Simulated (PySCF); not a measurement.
Highest orbital energy against ionisation energy along the 6p block

Calculated with PySCF 2.14, no spin-orbit coupling. Each cell gives −ε(HOMO) / ΔSCF in eV; NIST values include spin-orbit coupling, (s) semi-empirical, (t) theoretical.

```json
{"species": "Tl (x2c-TZVPPall, spin-free X2C)", "UHF": "5.215 / 5.002", "LDA": "2.727 / 5.573", "PBE": "2.647 / 5.417", "PBE0": "3.406 / 5.435", "r2SCAN": "2.887 / 5.497", "NIST (lowest levels)": "6.108"}
{"species": "Pb (x2c-TZVPPall, spin-free X2C)", "UHF": "6.949 / 6.599", "LDA": "3.979 / 7.187", "PBE": "3.874 / 6.997", "PBE0": "4.779 / 7.042", "r2SCAN": "4.193 / 7.124", "NIST (lowest levels)": "7.417"}
{"species": "Bi (x2c-TZVPPall, spin-free X2C)", "UHF": "8.691 / 8.248", "LDA": "5.247 / 8.784", "PBE": "5.139 / 8.586", "PBE0": "6.181 / 8.669", "r2SCAN": "5.549 / 8.800", "NIST (lowest levels)": "7.286"}
{"species": "Po (x2c-TZVPPall, spin-free X2C)", "UHF": "7.944 / 7.287", "LDA": "5.108 / 8.642", "PBE": "4.915 / 8.321", "PBE0": "5.896 / 8.309", "r2SCAN": "5.153 / 8.288", "NIST (lowest levels)": "8.418"}
{"species": "At (x2c-TZVPPall, spin-free X2C)", "UHF": "9.740 / 8.989", "LDA": "6.487 / 10.285", "PBE": "6.289 / 9.960", "PBE0": "7.384 / 9.978", "r2SCAN": "6.569 / 9.951", "NIST (lowest levels)": "9.318"}
{"species": "Rn (x2c-TZVPPall, spin-free X2C)", "UHF": "11.618 / 10.773", "LDA": "7.902 / 11.940", "PBE": "7.710 / 11.621", "PBE0": "8.927 / 11.682", "r2SCAN": "8.060 / 11.682", "NIST (lowest levels)": "10.748"}
```

Task: How far is −ε(HOMO) from ΔSCF on average for each method, and why?

Result: UHF 0.54 eV; LDA -3.49 eV; PBE -3.39 eV; PBE0 -2.42 eV; r2SCAN -3.15 eV. Hartree-Fock orbital energies lack relaxation and so exceed the ΔSCF value; semilocal functionals have convex E(N) from self-interaction, so their HOMO lies far too high; exact exchange moves hybrids part of the way back.
